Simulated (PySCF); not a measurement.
PySCF input file for Zn(OH)2 cation (H2O2Zn), SMILES [OH][Zn][OH] (connectivity only; charge and spin as stated), charge +1, multiplicity 2, M06-2X/def2-TZVPD. The cation is not relaxed (vertical ionisation): the structure is a planar C2v stationary point of neutral Zn(OH)2 at ωB97X-D3(BJ)/def2-TZVP. A frequency run showed that this geometry is not a minimum of the neutral molecule. The multiplicity is an assumed one; other spin states were not compared. The isomer is the one that the SMILES or the coordinates give; other isomers of the formula were not compared. One conformer was computed; it need not be the lowest.

```python
import numpy as np
from pyscf import gto, scf, dft, lo
from pyscf.data import radii
from pyscf.prop.polarizability import uks as pol

mol = gto.M(
    atom='''
    Zn    0.00000000   -0.00000000    0.01520714
    O     0.00000000    1.76136187   -0.11008592
    H     0.00000000    2.36416958    0.65258031
    O     0.00000000   -1.76136186   -0.11008592
    H     0.00000000   -2.36416957    0.65258030
    ''',
    basis='def2-TZVPD',
    charge=1,
    spin=1,
    max_memory=1600,
    verbose=4,
)
mf = dft.UKS(mol, xc='m06-2x').density_fit(auxbasis='def2-universal-jkfit')
mf.grids.level = 4
mf.conv_tol = 1e-10
mf.max_cycle = 100
mf.kernel()
fine, coarse = mf.grids, dft.Grids(mol).set(level=1).build(with_non0tab=True)
for _ in range(3):  # follow internal instabilities
    mf.grids = coarse
    mo, _, stable, _ = mf.stability(return_status=True, nroots=4)
    mf.grids = fine
    if stable:
        break
    mf.kernel(mf.make_rdm1(mo, mf.mo_occ))
mf.analyze()

# [left out here: the lines that compute and print the populations, bond orders and multipoles]
```

Log of the run:

```
PySCF version 2.14.0

[INPUT] verbose = 4
[INPUT] num. atoms = 5
[INPUT] num. electrons = 47
[INPUT] charge = 1
[INPUT] spin (= nelec alpha-beta = 2S) = 1
[INPUT] symmetry False subgroup None
[INPUT] Mole.unit = angstrom
[INPUT] Symbol           X                Y                Z      unit          X                Y                Z       unit  Magmom
[INPUT]  1 Zn     0.000000000000   0.000000000000   0.015207140000 AA    0.000000000000   0.000000000000   0.028737329738 Bohr   0.0
[INPUT]  2 O      0.000000000000   1.761361870000  -0.110085920000 AA    0.000000000000   3.328491540552  -0.208032238971 Bohr   0.0
[INPUT]  3 H      0.000000000000   2.364169580000   0.652580310000 AA    0.000000000000   4.467633018228   1.233198060184 Bohr   0.0
[INPUT]  4 O      0.000000000000  -1.761361860000  -0.110085920000 AA    0.000000000000  -3.328491521655  -0.208032238971 Bohr   0.0
[INPUT]  5 H      0.000000000000  -2.364169570000   0.652580300000 AA    0.000000000000  -4.467632999331   1.233198041287 Bohr   0.0

nuclear repulsion = 177.266511023408
number of shells = 55
number of NR pGTOs = 230
number of NR cGTOs = 149
basis = def2-TZVPD
ecp = {}


[settings echo left out]
init E= -1930.66675144628
  alpha nocc = 24  HOMO = -0.420123894109238  LUMO = -0.0935105357171508
  beta  nocc = 23  HOMO = -0.439860473192828  LUMO = -0.420123894109243

WARN: HOMO -0.420123894109238 >= LUMO -0.420123894109243

cycle= 1 E= -1930.51235661325  delta_E= 0.154  |g|= 0.734  |ddm|= 1.49
  alpha nocc = 24  HOMO = -0.601198039976314  LUMO = -0.272719457581147
  beta  nocc = 23  HOMO = -0.513192046079496  LUMO = -0.407496325056556
  HOMO = -0.513192046079  LUMO = -0.407496325057  gap/eV = 2.87613
cycle= 2 E= -1930.38118760161  delta_E= 0.131  |g|= 1.24  |ddm|= 1.31
  alpha nocc = 24  HOMO = -0.678612180172549  LUMO = -0.256409673472696
  beta  nocc = 23  HOMO = -0.573952631505506  LUMO = -0.464005968072783
  HOMO = -0.573952631506  LUMO = -0.464005968073  gap/eV = 2.99180
cycle= 3 E= -1930.65953398207  delta_E= -0.278  |g|= 0.0816  |ddm|= 0.596
  alpha nocc = 24  HOMO = -0.687678601906936  LUMO = -0.243842949667176
  beta  nocc = 23  HOMO = -0.570914985550893  LUMO = -0.459528048474262
  HOMO = -0.570914985551  LUMO = -0.459528048474  gap/eV = 3.03099
cycle= 4 E= -1930.66238222535  delta_E= -0.00285  |g|= 0.0303  |ddm|= 0.119
  alpha nocc = 24  HOMO = -0.682264533529042  LUMO = -0.240780335479826
  beta  nocc = 23  HOMO = -0.561982655003796  LUMO = -0.450192595112675
  HOMO = -0.561982655004  LUMO = -0.450192595113  gap/eV = 3.04196
cycle= 5 E= -1930.66280411019  delta_E= -0.000422  |g|= 0.015  |ddm|= 0.0248
  alpha nocc = 24  HOMO = -0.685831579550413  LUMO = -0.241225344089905
  beta  nocc = 23  HOMO = -0.562519941043334  LUMO = -0.451350430809391
  HOMO = -0.562519941043  LUMO = -0.451350430809  gap/eV = 3.02508
cycle= 6 E= -1930.66295267168  delta_E= -0.000149  |g|= 0.00362  |ddm|= 0.0176
  alpha nocc = 24  HOMO = -0.686208779435984  LUMO = -0.240847050293816
  beta  nocc = 23  HOMO = -0.561559147099551  LUMO = -0.450749932558118
  HOMO = -0.5615591471  LUMO = -0.450749932558  gap/eV = 3.01527
cycle= 7 E= -1930.66296818642  delta_E= -1.55e-05  |g|= 0.000882  |ddm|= 0.00651
  alpha nocc = 24  HOMO = -0.686381107878968  LUMO = -0.240849965485324
  beta  nocc = 23  HOMO = -0.561573514956898  LUMO = -0.450798251851268
  HOMO = -0.561573514957  LUMO = -0.450798251851  gap/eV = 3.01435
cycle= 8 E= -1930.66296861925  delta_E= -4.33e-07  |g|= 0.00016  |ddm|= 0.00122
  alpha nocc = 24  HOMO = -0.686413478395654  LUMO = -0.240826941347095
  beta  nocc = 23  HOMO = -0.561580664763234  LUMO = -0.450796215515901
  HOMO = -0.561580664763  LUMO = -0.450796215516  gap/eV = 3.01460
cycle= 9 E= -1930.66296865669  delta_E= -3.74e-08  |g|= 5.76e-05  |ddm|= 0.000333
  alpha nocc = 24  HOMO = -0.686424586333913  LUMO = -0.2408228359674
  beta  nocc = 23  HOMO = -0.561578731288321  LUMO = -0.450792344062364
  HOMO = -0.561578731288  LUMO = -0.450792344062  gap/eV = 3.01465
cycle= 10 E= -1930.66296866004  delta_E= -3.35e-09  |g|= 7e-05  |ddm|= 0.000136
  alpha nocc = 24  HOMO = -0.686425512440333  LUMO = -0.240821729813561
  beta  nocc = 23  HOMO = -0.561577934156425  LUMO = -0.450790992765256
  HOMO = -0.561577934156  LUMO = -0.450790992765  gap/eV = 3.01467
cycle= 11 E= -1930.66296866146  delta_E= -1.42e-09  |g|= 4.26e-05  |ddm|= 6.39e-05
  alpha nocc = 24  HOMO = -0.686430243324347  LUMO = -0.240820391450285
  beta  nocc = 23  HOMO = -0.561578481579964  LUMO = -0.450791112937523
  HOMO = -0.56157848158  LUMO = -0.450791112938  gap/eV = 3.01468
cycle= 12 E= -1930.66296866232  delta_E= -8.61e-10  |g|= 7.4e-06  |ddm|= 3.75e-05
  alpha nocc = 24  HOMO = -0.686430575378211  LUMO = -0.240820083316997
  beta  nocc = 23  HOMO = -0.561577882349987  LUMO = -0.450790123305339
  HOMO = -0.56157788235  LUMO = -0.450790123305  gap/eV = 3.01469
cycle= 13 E= -1930.66296866233  delta_E= -1.09e-11  |g|= 1.23e-06  |ddm|= 9.23e-06
[...]
spin_pop of  4 H 2pz      -0.00017
spin_pop of  4 H 3px      -0.00046
spin_pop of  4 H 3py      -0.00003
spin_pop of  4 H 3pz       0.00001
 ** Mulliken Spin Density (per atom)  **
spin density of  0 Zn =     -0.01719
spin density of  1 O =      0.52422
spin density of  2 H =     -0.01563
spin density of  3 O =      0.52422
spin density of  4 H =     -0.01563
 ** Mulliken pop alpha/beta on meta-lowdin orthogonal AOs **
 ** Mulliken pop       alpha | beta **
pop of  0 Zn 1s        0.99999 | 0.99999
pop of  0 Zn 2s        0.99985 | 0.99986
pop of  0 Zn 3s        0.99944 | 0.99945
pop of  0 Zn 4s        0.22562 | 0.24798
pop of  0 Zn 5s        0.00289 | 0.00331
pop of  0 Zn 6s        0.00059 | 0.00065
pop of  0 Zn 2px       0.99999 | 0.99999
pop of  0 Zn 2py       0.99999 | 0.99999
pop of  0 Zn 2pz       0.99999 | 0.99999
pop of  0 Zn 3px       0.99996 | 0.99996
pop of  0 Zn 3py       0.99998 | 0.99998
pop of  0 Zn 3pz       0.99996 | 0.99996
pop of  0 Zn 4px       0.00228 | 0.01943
pop of  0 Zn 4py       0.00467 | 0.00547
pop of  0 Zn 4pz       0.00176 | 0.00255
pop of  0 Zn 5px       0.00173 | 0.00404
pop of  0 Zn 5py       0.00219 | 0.00276
pop of  0 Zn 5pz       0.00129 | 0.00145
pop of  0 Zn 6px       0.00028 | 0.00079
pop of  0 Zn 6py       0.00036 | 0.00034
pop of  0 Zn 6pz       0.00022 | 0.00026
pop of  0 Zn 7px       0.00003 | 0.00015
pop of  0 Zn 7py       0.00002 | 0.00002
pop of  0 Zn 7pz       0.00004 | 0.00004
pop of  0 Zn 3dxy      0.99962 | 0.97326
pop of  0 Zn 3dyz      0.99909 | 0.99906
pop of  0 Zn 3dz^2     0.99199 | 0.99169
pop of  0 Zn 3dxz      0.99983 | 0.99982
pop of  0 Zn 3dx2-y2    0.97762 | 0.97667
pop of  0 Zn 4dxy      0.00071 | 0.00003
pop of  0 Zn 4dyz      0.00055 | 0.00070
pop of  0 Zn 4dz^2     0.00015 | 0.00016
pop of  0 Zn 4dxz      0.00000 | 0.00000
pop of  0 Zn 4dx2-y2    0.00047 | 0.00048
pop of  0 Zn 5dxy      0.00020 | 0.00011
pop of  0 Zn 5dyz      0.00045 | 0.00056
pop of  0 Zn 5dz^2     0.00019 | 0.00020
pop of  0 Zn 5dxz      0.00012 | 0.00013
pop of  0 Zn 5dx2-y2    0.00024 | 0.00025
pop of  0 Zn 6dxy      0.00013 | 0.00010
pop of  0 Zn 6dyz      0.00027 | 0.00025
pop of  0 Zn 6dz^2     0.00021 | 0.00022
pop of  0 Zn 6dxz      0.00006 | 0.00007
pop of  0 Zn 6dx2-y2    0.00040 | 0.00042
pop of  0 Zn 4f-3      0.00001 | 0.00001
pop of  0 Zn 4f-2      0.00000 | 0.00000
pop of  0 Zn 4f-1      0.00000 | 0.00001
pop of  0 Zn 4f+0      0.00000 | 0.00000
pop of  0 Zn 4f+1      0.00000 | 0.00000
pop of  0 Zn 4f+2      0.00000 | 0.00000
pop of  0 Zn 4f+3      0.00001 | 0.00001
pop of  1 O 1s        0.99999 | 0.99999
pop of  1 O 2s        0.87760 | 0.87114
pop of  1 O 3s        0.00179 | 0.00209
pop of  1 O 4s        0.00034 | 0.00040
pop of  1 O 5s        0.00028 | 0.00032
pop of  1 O 6s        0.00017 | 0.00020
pop of  1 O 2px       0.99337 | 0.48707
pop of  1 O 2py       0.84581 | 0.83226
pop of  1 O 2pz       0.86734 | 0.85875
pop of  1 O 3px       0.00060 | 0.00688
pop of  1 O 3py       0.00144 | 0.00174
pop of  1 O 3pz       0.00100 | 0.00156
pop of  1 O 4px       0.00019 | 0.00001
pop of  1 O 4py       0.00168 | 0.00199
pop of  1 O 4pz       0.00039 | 0.00044
pop of  1 O 5px       0.00023 | 0.00007
pop of  1 O 5py       0.00059 | 0.00072
pop of  1 O 5pz       0.00016 | 0.00020
pop of  1 O 3dxy      0.00042 | 0.00104
pop of  1 O 3dyz      0.00248 | 0.00242
pop of  1 O 3dz^2     0.00215 | 0.00197
pop of  1 O 3dxz      0.00096 | 0.00057
pop of  1 O 3dx2-y2    0.00065 | 0.00088
pop of  1 O 4dxy      0.00044 | 0.00161
pop of  1 O 4dyz      0.00066 | 0.00072
pop of  1 O 4dz^2     0.00035 | 0.00035
pop of  1 O 4dxz      0.00022 | 0.00016
pop of  1 O 4dx2-y2    0.00028 | 0.00026
pop of  1 O 5dxy      0.00036 | 0.00177
pop of  1 O 5dyz      0.00056 | 0.00063
pop of  1 O 5dz^2     0.00005 | 0.00005
pop of  1 O 5dxz      0.00005 | 0.00004
pop of  1 O 5dx2-y2    0.00012 | 0.00013
pop of  1 O 4f-3      0.00005 | 0.00007
pop of  1 O 4f-2      0.00002 | 0.00001
pop of  1 O 4f-1      0.00020 | 0.00019
pop of  1 O 4f+0      0.00001 | 0.00001
pop of  1 O 4f+1      0.00000 | 0.00000
pop of  1 O 4f+2      0.00013 | 0.00014
pop of  1 O 4f+3      0.00002 | 0.00003
pop of  2 H 1s        0.27808 | 0.29219
pop of  2 H 2s        0.00551 | 0.00567
pop of  2 H 3s        0.00350 | 0.00342
pop of  2 H 2px       0.00057 | 0.00124
pop of  2 H 2py       0.00079 | 0.00091
pop of  2 H 2pz       0.00043 | 0.00060
pop of  2 H 3px       0.00007 | 0.00053
pop of  2 H 3py       0.00013 | 0.00016
pop of  2 H 3pz       0.00008 | 0.00007
pop of  3 O 1s        0.99999 | 0.99999
pop of  3 O 2s        0.87760 | 0.87114
pop of  3 O 3s        0.00179 | 0.00209
pop of  3 O 4s        0.00034 | 0.00040
pop of  3 O 5s        0.00028 | 0.00032
pop of  3 O 6s        0.00017 | 0.00020
pop of  3 O 2px       0.99337 | 0.48707
pop of  3 O 2py       0.84581 | 0.83226
pop of  3 O 2pz       0.86734 | 0.85875
pop of  3 O 3px       0.00060 | 0.00688
pop of  3 O 3py       0.00144 | 0.00174
pop of  3 O 3pz       0.00100 | 0.00156
pop of  3 O 4px       0.00019 | 0.00001
pop of  3 O 4py       0.00168 | 0.00199
pop of  3 O 4pz       0.00039 | 0.00044
pop of  3 O 5px       0.00023 | 0.00007
pop of  3 O 5py       0.00059 | 0.00072
pop of  3 O 5pz       0.00016 | 0.00020
pop of  3 O 3dxy      0.00042 | 0.00104
pop of  3 O 3dyz      0.00248 | 0.00242
pop of  3 O 3dz^2     0.00215 | 0.00197
pop of  3 O 3dxz      0.00096 | 0.00057
pop of  3 O 3dx2-y2    0.00065 | 0.00088
pop of  3 O 4dxy      0.00044 | 0.00161
pop of  3 O 4dyz      0.00066 | 0.00072
pop of  3 O 4dz^2     0.00035 | 0.00035
pop of  3 O 4dxz      0.00022 | 0.00016
pop of  3 O 4dx2-y2    0.00028 | 0.00026
pop of  3 O 5dxy      0.00036 | 0.00177
pop of  3 O 5dyz      0.00056 | 0.00063
pop of  3 O 5dz^2     0.00005 | 0.00005
pop of  3 O 5dxz      0.00005 | 0.00004
pop of  3 O 5dx2-y2    0.00012 | 0.00013
pop of  3 O 4f-3      0.00005 | 0.00007
pop of  3 O 4f-2      0.00002 | 0.00001
pop of  3 O 4f-1      0.00020 | 0.00019
pop of  3 O 4f+0      0.00001 | 0.00001
pop of  3 O 4f+1      0.00000 | 0.00000
pop of  3 O 4f+2      0.00013 | 0.00014
pop of  3 O 4f+3      0.00002 | 0.00003
pop of  4 H 1s        0.27808 | 0.29219
pop of  4 H 2s        0.00551 | 0.00567
pop of  4 H 3s        0.00350 | 0.00342
pop of  4 H 2px       0.00057 | 0.00124
pop of  4 H 2py       0.00079 | 0.00091
pop of  4 H 2pz       0.00043 | 0.00060
pop of  4 H 3px       0.00007 | 0.00053
pop of  4 H 3py       0.00013 | 0.00016
pop of  4 H 3pz       0.00008 | 0.00007
In total            24.00000 | 23.00000
 [note: PySCF takes these on meta-Lowdin orbitals]
 ** Mulliken atomic charges   ( Nelec_alpha | Nelec_beta ) **
charge of  0Zn =      1.55194  (    14.21543     14.23263 )
charge of  1O =     -0.68202  (     4.60312      4.07890 )
charge of  2H =      0.40605  (     0.28916      0.30479 )
charge of  3O =     -0.68202  (     4.60312      4.07890 )
charge of  4H =      0.40605  (     0.28916      0.30479 )

WARN: System has nonzero charge 1; the dipole moment is origin-dependent.
Location of origin: [0. 0. 0.]

Dipole moment(X, Y, Z, Debye):  0.00000,  0.00000,  2.79041
Mulliken charges [ 0.9205 -0.3924  0.4321 -0.3924  0.4321] spin [-0.0848  0.5686 -0.0262  0.5686 -0.0262]
lowdin charges [ 1.1159 -0.1369  0.0789 -0.1369  0.0789] spin [0.0162 0.4904 0.0015 0.4904 0.0015]
meta_lowdin charges [ 1.5519 -0.682   0.4061 -0.682   0.4061] spin [-0.0172  0.5242 -0.0156  0.5242 -0.0156]
bond order Zn1-O2: Mayer 0.843, Wiberg (Lowdin) 1.082
bond order O2-H3: Mayer 0.855, Wiberg (Lowdin) 1.269
bond order Zn1-O4: Mayer 0.843, Wiberg (Lowdin) 1.082
bond order O2-O4: Mayer 0.553, Wiberg (Lowdin) 0.474
bond order O4-H5: Mayer 0.855, Wiberg (Lowdin) 1.269
dipole / D [0.     0.     2.7904] traceless quadrupole (Buckingham) / D A [[-6.1154  0.     -0.    ]
 [ 0.      9.2408 -0.    ]
 [-0.     -0.     -3.1253]]
ESP charges [ 0.9977 -0.3823  0.3835 -0.3824  0.3835]
Isotropic polarizability 113.364415028
Polarizability anisotropy 281.299168331
```

Self-consistency was reached. In this solution the hole is shared equally by the two O atoms. The polarizability is 301 bohr³ along the O···O axis against about 20 across it; the large component reflects the easy shift of the hole between the O atoms, a response that depends strongly on the functional.

Cost: about 4 core-minutes (a rough figure).
